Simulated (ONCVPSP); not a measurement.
**What the settings do to the ONCV potential of Pu**

Base potential:

plutonium (Pu), optimised norm-conserving Vanderbilt (ONCV), made with ONCVPSP 4.0.1 (PBEsol, scalar-relativistic). Core [Xe] 4f14 5d10, reference 5f6 6s2 6p6 7s2. Waves: 6s+7s: rc 2.50 bohr, ncon 5, nbas 8, qcut 5.1 1/bohr, 2 projectors; 6p: rc 2.05 bohr, ncon 4, nbas 7, qcut 4.3 1/bohr, 2 projectors, debl 2.8 Ha; d scattering state at 0.42 Ha: rc 2.55 bohr, ncon 4, nbas 8, qcut 4.4 1/bohr, 2 projectors, debl 3.3 Ha; 5f: rc 1.40 bohr, ncon 4, nbas 8, qcut 11.3 1/bohr, 1 projector. Local part: polynomial inside 1.00 bohr (lpopt 5, dvloc0 -1 Ha). Core correction: Teter function fitted to the true core (icmod 2), fcfact 0.25.

In the d channel the program set the typed energies aside and used 0.050, 3.350 Ha.

Cutoffs, loose and tight: the cutoffs (Ha) at which the residual kinetic energy of the hardest occupied pseudo-wave falls to 1 and 0.1 mHa per electron. They do not see the model core or the augmentation charge, which bear on the density cutoff. Test errors are all-electron minus pseudo excitation energies from the reference, over the configurations 5f6 6s2 6p6 7s1; 5f6 6s2 6p6 7s0; 5f5 6s2 6p6 7s0; 5f6 6s2 6p6 7s1.5. A dash means not determined; rows that change the core or the reference have their own tests. The largest error is taken over the tests solved by every variant that gives reliable tests at all: 5f6 6s2 6p6 7s0; 5f6 6s2 6p6 7s1; 5f6 6s2 6p6 7s1.5.

1 further variants are left out, since the program set their typed debl aside.

A true bound ghost makes a file unfit for plane-wave use even where its test errors are small: the radial tests pick states by their node count and pass the ghost by.

| change | outcome | cutoff, loose | cutoff, tight | bound ghosts | GHOST(+) flags above zero | largest test error (meV) |
| --- | --- | --- | --- | --- | --- | --- |
| base | generated, projector energies reset by the program | 51 Ha | 58 Ha | s, p | d | -12 |
| f: rc 1.42 | generated, projector energies reset by the program | 51 Ha | 57 Ha | s, p | d | -12 |
| core [Xe] 4f14 5d10 6s2, valence charge 14; reference 5f5 6p6 6d1 7s2; waves now 7s: rc 3.25 bohr, ncon 4, nbas 9, qcut 2.4 1/bohr, 1 projector; 6p: rc 2.05 bohr, ncon 4, nbas 9, qcut 4.5 1/bohr, 1 projector; 6d: rc 3.00 bohr, ncon 4, nbas 9, qcut 3.3 1/bohr, 2 projectors, debl 1.8 Ha; 5f: rc 1.65 bohr, ncon 3, nbas 7, qcut 9.3 1/bohr, 2 projectors, debl 1 Ha; local potential polynomial inside 1.25 bohr (lpopt 5, dvloc0 0 Ha) | failed: ERROR pspot: first pseudo wave function has node, program will stop | – | – | – | – | – |
| f: qcut 8.3 | generated, projector energies reset by the program | 119 Ha | 141 Ha | s, p | d, f | -12 |
| s: nproj 4 | generated, projector energies reset by the program | 51 Ha | 58 Ha | s, p | s, d | -12 |
| reference 5f6 6s2 6p6 7s1.5 7p0.5; wave 6p: rc 2.05 bohr, ncon 4, nbas 7, qcut 4.3 1/bohr, 2 projectors, debl 2.8 Ha becomes 6p+7p: rc 2.05 bohr, ncon 4, nbas 7, qcut 4.3 1/bohr, 2 projectors | generated, projector energies reset by the program | 51 Ha | 58 Ha | s, p | d | -11 over the solved tests; 1 of 4 tests not solved or not reliable |
| f: nproj 0; local potential the f channel | generated, projector energies reset by the program | 51 Ha | 58 Ha | s, p | d | -12 |
| local potential polynomial inside 1.00 bohr (lpopt 5, dvloc0 -2 Ha) | generated, projector energies reset by the program | 51 Ha | 58 Ha | s, p | d | -12 |
| core correction Teter function fitted to the true core (icmod 2), fcfact 1.2 | generated, projector energies reset by the program | 51 Ha | 58 Ha | s, p | d | -11 |

Cost: 9 timed runs behind this (1 unconverged or failed) lasted 0.78 to 9.7 s of wall time each (median 8.5 s), on one thread (processor not recorded).
